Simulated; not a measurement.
Species: the cadmium ion Cd4+. Configuration: [Ar] 3d10 4s2 4p4 4d8 5d2 (not the ground configuration).

Calculated with a radial shooting solver on a logarithmic mesh with Libxc functionals: Dirac Kohn-Sham, LDA (Slater exchange, Perdew-Wang correlation), spin-unpolarised, spherical densities, finite nucleus; open shells are shared between the two j in proportion to 2j + 1; Fermi nuclear charge, rms radius 4.6087 fm.

Energy parts (hartree):
total: -5578.76104
kinetic: 5848.46827
electron-nucleus: -13418.56149
Hartree: 2137.76129
exchange-correlation: -146.42911

Orbitals (lengths in bohr, moments of r in powers of bohr):
orbital,occ.,eigenvalue (hartree),<1/r>
1s1/2,2,-976.0898,50.59
2s1/2,2,-147.4706,11.68
2p1/2,2,-137.5937,11.67
2p3/2,4,-130.5279,10.93
3s1/2,2,-29.87830,4.101
3p1/2,2,-25.91093,4.012
3p3/2,4,-24.64690,3.832
3d3/2,4,-17.59401,3.674
3d5/2,6,-17.33661,3.628
4s1/2,2,-6.63928,1.628
4p1/2,1.33333,-5.32517,1.523
4p3/2,2.66667,-5.08828,1.468
4d3/2,3.2,-2.99228,1.233
4d5/2,4.8,-2.95665,1.220
5s1/2,0,-1.96702,0.6699
5p1/2,0,-1.60442,0.6004
5p3/2,0,-1.56182,0.5841
5d3/2,0.8,-1.04065,0.4605
5d5/2,1.2,-1.03480,0.4578

The highest occupied level is 5d5/2 at -28.158 eV. The configuration is held as typed, so some empty levels lie below it. The density falls to 0.001 e/bohr^3 at r = 4.29 bohr. The electron density at the nucleus is 1.588e+05 e/bohr^3. Summed over all electrons, <r^2> = 37.20 bohr^2, which gives a Langevin (diamagnetic) susceptibility term of -29.5 x 10^-6 cm^3/mol.

Timing: the run behind this took 0.13 s (wall time) on one thread (processor not recorded).
